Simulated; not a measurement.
Reactions of CH₆AlB (`[BH2][AlH][CH3]`).

Program: an electronic-structure code. Geometries: PBE0-D4/def2-TZVP. ΔE: electronic, gas phase. CCSD(T)/CBS adds triple-zeta CCSD(T) − MP2 to the extrapolated MP2 energy (def2 sets, frozen cores). This one scheme is used for every species. Elements past krypton have def2 core potentials. For Ge, In outer-core shells are correlated without core-valence functions, which leaves a few kJ/mol of doubt a bond. Scalar relativity is left out up to krypton. One conformer a species, not always the lowest.

```json
{"reaction": "`[BH2][AlH][CH3]` + `C[SiH2]O` → `BO[SiH2]C` + `[CH3][AlH2]`", "HF/CBS(def2) (kcal/mol)": "-44.1", "CCSD/CBS(def2) (kcal/mol)": "-41.0", "MP2/CBS(def2) (kcal/mol)": "-42.8", "CCSD(T)/CBS(def2) (kcal/mol)": "-41.1"}
{"reaction": "`[BH2][AlH][CH3]` + `C[CH](F)[AlH2]` → `[BH2][Al]([CH3])[CH3]` + `F[CH2][AlH2]`", "HF/CBS(def2) (kcal/mol)": "-7.0", "CCSD/CBS(def2) (kcal/mol)": "-8.5", "MP2/CBS(def2) (kcal/mol)": "-9.2", "CCSD(T)/CBS(def2) (kcal/mol)": "-8.6"}
{"reaction": "`[BH2][AlH][CH3]` + `[SH][GeH3]` → `[CH3][AlH][S][GeH3]` + BH₃", "HF/CBS(def2) (kcal/mol)": "-37.6", "CCSD/CBS(def2) (kcal/mol)": "-37.8", "MP2/CBS(def2) (kcal/mol)": "-41.7", "CCSD(T)/CBS(def2) (kcal/mol)": "-38.4"}
{"reaction": "`[BH2][AlH][CH3]` + `O[SiH2][AlH][F]` → `[BH2][AlH][OH]` + `C[SiH2][AlH][F]`", "HF/CBS(def2) (kcal/mol)": "-14.5", "CCSD/CBS(def2) (kcal/mol)": "-15.5", "MP2/CBS(def2) (kcal/mol)": "-16.1", "CCSD(T)/CBS(def2) (kcal/mol)": "-15.6"}
{"reaction": "`[BH2][AlH][CH3]` + `N[Si](N)([SiH3])[SiH3]` → `[CH3][AlH][BH]N` + `N[SiH]([SiH3])[SiH3]`", "HF/CBS(def2) (kcal/mol)": "-18.5", "CCSD/CBS(def2) (kcal/mol)": "-20.3", "MP2/CBS(def2) (kcal/mol)": "-20.7", "CCSD(T)/CBS(def2) (kcal/mol)": "-20.9"}
{"reaction": "`[BH2][AlH][CH3]` + `NCS` → `BSCN` + `[CH3][AlH2]`", "HF/CBS(def2) (kcal/mol)": "-30.6", "CCSD/CBS(def2) (kcal/mol)": "-32.0", "MP2/CBS(def2) (kcal/mol)": "-35.5", "CCSD(T)/CBS(def2) (kcal/mol)": "-33.0"}
{"reaction": "`[BH2][AlH][CH3]` + `[SiH3]CN[SiH2]Cl` → `[CH3][AlH][NH]C[SiH3]` + `B[SiH2]Cl`", "HF/CBS(def2) (kcal/mol)": "-8.8", "CCSD/CBS(def2) (kcal/mol)": "-10.1", "MP2/CBS(def2) (kcal/mol)": "-10.5", "CCSD(T)/CBS(def2) (kcal/mol)": "-10.4"}
{"reaction": "`[BH2][AlH][CH3]` + `[NH2][In]([OH])[SH]` → `C[O][In]([NH2])[SH]` + `[BH2][AlH2]`", "HF/CBS(def2) (kcal/mol)": "21.2", "CCSD/CBS(def2) (kcal/mol)": "24.7", "MP2/CBS(def2) (kcal/mol)": "26.6", "CCSD(T)/CBS(def2) (kcal/mol)": "24.8"}
{"reaction": "`[BH2][AlH][CH3]` + `B[SiH2]C(=N)O` → `[CH3][AlH][C](=N)O` + `B[SiH2]B`", "HF/CBS(def2) (kcal/mol)": "-8.0", "CCSD/CBS(def2) (kcal/mol)": "-10.1", "MP2/CBS(def2) (kcal/mol)": "-11.1", "CCSD(T)/CBS(def2) (kcal/mol)": "-10.7"}
{"reaction": "`[BH2][AlH][CH3]` + `CNC` → `BN(C)C` + `[CH3][AlH2]`", "HF/CBS(def2) (kcal/mol)": "-43.6", "CCSD/CBS(def2) (kcal/mol)": "-45.5", "MP2/CBS(def2) (kcal/mol)": "-48.7", "CCSD(T)/CBS(def2) (kcal/mol)": "-46.4"}
```

Largest T1 diagnostic: 0.015, for `B[SiH2]B`.

Wall-clock times of runs on species here (4 to 15 atoms): PBE0-D4/def2-TZVP relaxation (29 runs), 2 s to 4 min each on 2 to 4 threads, plus one NVIDIA H100 GPU for one of the runs; PBE0-D4/def2-TZVP vibrational analysis (25 runs), 3.5 s to 6.7 min each on 2 to 4 threads. They ran on various AMD EPYC, Arm Neoverse and Intel Xeon processors (where recorded). Some hosts and some GPUs were shared, and the program was a development build.
